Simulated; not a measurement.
Gas-phase electronic energies from the program, PBE0-D4/def2-TZVP geometries. CCSD(T)/CBS adds triple-zeta CCSD(T) − MP2 to the extrapolated MP2 energy (def2 sets, frozen cores). This one scheme is used for every species. Functionals use def2-TZVPP. B3LYP here is the variant with VWN-RPA as its local correlation; programs differ in this. Each species was taken in one conformer, which may not be the lowest.

Consider the cleavage of the Si–Si bond: `CB[SiH2][SiH2]Cl` + `BS` → `BS[SiH2]BC` + `[SiH3]Cl`.

CCSD(T)/CBS gives -42.3 kJ/mol.

(1) Another level gave -32.0 kJ/mol. Which?
A. MP2/def2-TZVPP
B. B3LYP/def2-TZVPP
C. PBE0-D4/def2-TZVPP
D. PBE-D4/def2-TZVPP

Largest T1 diagnostic among the species: 0.015.

Results:

(1) C. PBE0-D4 -32.0, PBE-D4 -27.8, B3LYP -37.8, MP2/def2-TZVPP -49.5 kJ/mol.

From PBE to PBE0 (25 % exact exchange), in def2-TZVPP and without D4, ΔE moves by −4.4 kJ/mol.

CCSD(T)/CBS has its own doubt, a few kJ/mol and more with outer-core shells, so smaller differences from it don't rank the levels.

Wall-clock times of runs on species here (5 to 13 atoms): PBE-D4/def2-TZVPP single point (4 runs), 0.66 to 5.5 s each; CCSD(T)/def2-TZVPP single point (4 runs), 1.5 s to 5.5 min each. They ran on 2 to 4 threads of various AMD EPYC and Arm Neoverse processors (where recorded). Some hosts were shared, and the program was a development build.
